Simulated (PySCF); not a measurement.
Al2(mu-Me)2(H)4 (C₂H₁₀Al₂), SMILES [AlH2][CH3].[AlH2][CH3] (of the two monomers; the molecule is their bridged dimer), neutral, multiplicity 1.

Geometry: ωB97X-D3(BJ)/def2-SVP. The isomer is the one that the SMILES or the coordinates give; other isomers of the formula were not compared.

Computed with M06-2X/def2-TZVP run with PySCF.

Symmetry labels are those of the subgroup C2v that the program uses (full group C2v).

Computed valence orbital energies around the gap with their symmetry:
| orbital | symmetry | energy (eV) |
|---|---|---|
| HOMO−7 | A2 | -13.79 |
| HOMO−6 | A1 | -13.70 |
| HOMO−5 | B1 | -13.39 |
| HOMO−4 | B2 | -10.79 |
| HOMO−3 | A1 | -10.19 |
| HOMO−2 | B1 | -9.88 |
| HOMO−1 | A1 | -9.47 |
| HOMO | B2 | -9.35 |
| LUMO | B1 | 0.49 |
| LUMO+1 | A1 | 0.96 |
| LUMO+2 | B2 | 1.23 |
| LUMO+3 | A2 | 1.67 |
